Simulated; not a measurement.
The numbers below are computed, except where a source is named.
Numerical settings for neutral berkelium, [Rn] 5f9 7s2. Level of theory: Dirac Kohn-Sham, PBE, spin-unpolarised, spherical densities, point nucleus; open shells are shared between the two j in proportion to 2j + 1 (a radial shooting solver on a logarithmic mesh with Libxc functionals). The defaults (mesh step 0.008 in ln r, mesh end at 40 bohr or more with all orbitals vanishing there, Anderson mixing 0.5 over 9 steps, residual threshold near 1e-9 with the energy settled to 1e-9 hartree or 1e-11 of itself, here a cap of 53 iterations) give E = -32229.120 hartree and 5f7/2 at -2.833 eV in 16 iterations. Run on one thread of a shared host, so times are rough (Arm Neoverse N1): 0.31 s of CPU time, 0.31 s wall, 16 iterations on 2728 mesh points. Changes against that run (0 stands for a change within the tolerance of the run):

mesh step in ln r 0.003: iterations 16; converged yes; E (mhartree) 0; e(5f7/2) (meV) 0; CPU (s) 0.8
mesh step in ln r 0.05: iterations 16; converged yes; E (mhartree) +0.506; e(5f7/2) (meV) -0.0807; CPU (s) 0.08
mesh step in ln r 0.02: iterations 16; converged yes; E (mhartree) +0.00279; e(5f7/2) (meV) 0; CPU (s) 0.14
mesh end (bohr) 5: iterations 16; converged level above zero; E (mhartree) +280; e(5f7/2) (meV) +3.82e+03; CPU (s) 0.24
mesh end (bohr) 1: iterations 14; converged level above zero; E (mhartree) +5.16e+05; e(5f7/2) (meV) +5.64e+05; CPU (s) 0.2
residual threshold 1e-05: iterations 11; converged yes; E (mhartree) 0; e(5f7/2) (meV) +0.438; CPU (s) 0.25
residual threshold 1e-16: iterations 53; converged no; E (mhartree) 0; e(5f7/2) (meV) 0; CPU (s) 0.57
mixing 0.01: iterations 53; converged no; E (mhartree) +3.71e+04; e(5f7/2) (meV) +2.46e+03; CPU (s) 1.3
linear mixing, mixing 0.8: iterations 53; converged no; E (mhartree) +2.28e+04; e(5f7/2) (meV) -1.61e+05; CPU (s) 2
linear mixing, mixing 0.2: iterations 53; converged no; E (mhartree) 0; e(5f7/2) (meV) 0; CPU (s) 0.76
mixing history 20: iterations 22; converged yes; E (mhartree) 0; e(5f7/2) (meV) 0; CPU (s) 0.39
iteration cap 2: iterations 2; converged no; E (mhartree) +1.32e+03; e(5f7/2) (meV) -5.87e+03; CPU (s) 0.06

Settled on a wrong energy, with an occupied level pushed above zero by the early mesh end: mesh end (bohr) 5 (+0.28 hartree); mesh end (bohr) 1 (+516 hartree). Apart from these: no run marked as converged misses the energy by more than 1 mhartree. A mesh that ends early acts as a hard wall.
